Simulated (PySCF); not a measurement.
C3H10ClNSi3, singlet, at a GFN2-xTB geometry.

PySCF was given this input:
```python
from pyscf import gto, scf, mp

mol = gto.M(
    atom='''
Cl    2.639897    0.070628    1.261387
Si    2.450395    0.746931   -0.635021
C     0.690988    0.552272   -1.263458
C    -0.406076    0.128095   -0.630724
Si   -0.588097   -0.443303    1.160987
C    -2.480031   -0.734293    1.158101
N    -2.950939   -0.753824   -0.213309
Si   -2.100182    0.024994   -1.474645
H     2.838674    2.158531   -0.633218
H     3.369429   -0.032049   -1.466184
H     0.584500    0.839902   -2.307929
H     0.100549   -1.709876    1.425758
H    -0.269004    0.585257    2.156205
H    -2.734503   -1.685681    1.634371
H    -2.994682    0.044956    1.734887
H    -3.936374   -0.946850   -0.297338
H    -2.551144    1.381646   -1.838942
H    -2.128043   -0.836903   -2.660037
''',
    basis='sto-3g',
    charge=0,
    spin=0,
    verbose=4,
)

mf = scf.RHF(mol)
mf.kernel()

pt = mp.MP2(mf)
pt.kernel()
print('E(MP2) = %.10f' % pt.e_tot)
```

**Question.** What is the computed SCF-reference dipole moment (MP2/STO-3G (PySCF))?

**Answer.** 2.74 D

**Question.** What SCF-reference Mulliken (on the basis functions themselves) charges in atom order does MP2/STO-3G give?

**Answer.** Cl1 -0.41, Si2 0.82, C3 -0.26, C4 -0.34, Si5 0.74, C6 -0.19, N7 -0.57, Si8 0.88, H9 -0.13, H10 -0.13, H11 0.03, H12 -0.15, H13 -0.15, H14 0.04, H15 0.02, H16 0.14, H17 -0.17, H18 -0.17

**Question.** Estimate the number of basis functions that MP2/STO-3G returns for this input.

**Answer.** 66

**Question.** Predict the SCF-reference HOMO-LUMO gap from MP2/STO-3G.

**Answer.** 15.00 eV

**Question.** Estimate the SCF-reference HOMO energy that MP2/STO-3G returns for this input.

**Answer.** -7.24 eV
